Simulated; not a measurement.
Isoelectronic series with 82 electrons, all held in the configuration [Hg] 6p2, which need not be the ground one along the series. Calculated with a radial shooting solver on a logarithmic mesh with Libxc functionals: non-relativistic Kohn-Sham, TPSS, spin-polarised, spherical densities, point nucleus; open shells are filled with parallel spins first (spin-orbit coupling, left out, can overturn this in heavy ions); meta-GGA in the generalised Kohn-Sham scheme. Total energies (hartree) and orbital eigenvalues (hartree):

| ion | E (hartree) | 6p up | 6s down | 6s up |
|---|---|---|---|---|
| Pb | -19527.4072 | -0.15265 | -0.31586 | -0.36678 |
| Bi+ | -20098.6480 | -0.44479 | -0.64916 | -0.70929 |
| Po2+ | -20678.9345 | -0.79680 | -1.04140 | -1.10892 |
| At3+ | -21268.2352 | -1.19846 | -1.48238 | -1.55640 |
| Rn4+ | -21866.5272 | -1.64450 | -1.96697 | -2.04694 |
| Fr5+ | -22473.7931 | -2.13162 | -2.49203 | -2.57759 |
| Ra6+ | -23090.0185 | -2.65754 | -3.05542 | -3.14629 |
| Ac7+ | -23715.1917 | -3.22063 | -3.65556 | -3.75154 |
| Th8+ | -24349.3025 | -3.81960 | -4.29125 | -4.39217 |
| Pa9+ | -24992.3424 | -4.45345 | -4.96154 | -5.06727 |
| U10+ | -25644.3038 | -5.12137 | -5.66568 | -5.77611 |
| Np11+ | -26305.1800 | -5.82268 | -6.40301 | -6.51805 |
| Pu12+ | -26974.9651 | -6.55684 | -7.17302 | -7.29259 |

Run times: 13 timed runs behind this took 0.32 to 5.6 s of wall time each (median 0.33 s), on one thread of Arm Neoverse N1. The hosts were shared, so the times are rough.
